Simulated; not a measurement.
ClH6NSi2, SMILES `[SiH3]N[SiH2]Cl`. Charge 0, multiplicity 1.

```xyz
10

Si   -1.2599    0.7845    0.5281
N    -0.3223   -0.1943   -0.5530
Si    1.2366   -0.8393   -0.2848
Cl    2.7547    0.4903   -0.7232
H    -0.6038    0.6975    1.8559
H    -1.3186    2.2060    0.0950
H    -2.6544    0.2763    0.6125
H    -0.6538   -0.2453   -1.5069
H     1.3746   -1.1713    1.1482
H     1.4470   -2.0043   -1.1719
```

Task: What are the harmonic wavenumbers in cm⁻¹ at PBE0-D4/def2-TZVP (finite differences of forces, unscaled)? (An estimate is asked.)

Result: The calculation gave: 45, 76, 189, 247, 392, 525, 574, 631, 712, 737, 835, 887, 930, 936, 956, 963, 998, 1209, 2217, 2223, 2245, 2254, 2270, 3599.

Task: Is this a minimum?

Result: Yes, all 24 modes are real.

Task: Give the ideal-gas thermochemistry at 298.15 K and 1 bar (rigid rotor, harmonic oscillator; point group C1, symmetry number 1).

Result: Zero-point energy 159.4 kJ/mol; H(298) − E = 180.1 kJ/mol; entropy 353.6 J/(mol·K), of which translation 167.7, rotation 114.9, vibration 71.0; G(298) − E = 74.7 kJ/mol. Modes under 100 cm⁻¹ are hindered rotations or soft bends, so the harmonic entropy is rough.

Task: And at 400, 500, 600, 800 and 1000 K?

Result: 
```csv
T (K),H − E (kJ/mol),S (J/mol/K),G − E (kJ/mol)
400,192.0,387.9,36.9
500,205.7,418.2,-3.4
600,220.8,445.7,-46.7
800,254.3,493.8,-140.8
1000,291.0,534.7,-243.7
```

Wall times of runs on this molecule (10 atoms): PBE0-D4/def2-TZVP relaxation, 36 s; PBE0-D4/def2-TZVP vibrational analysis, 1.9 min. They ran on 2 threads (processor not recorded). The program was a development build.
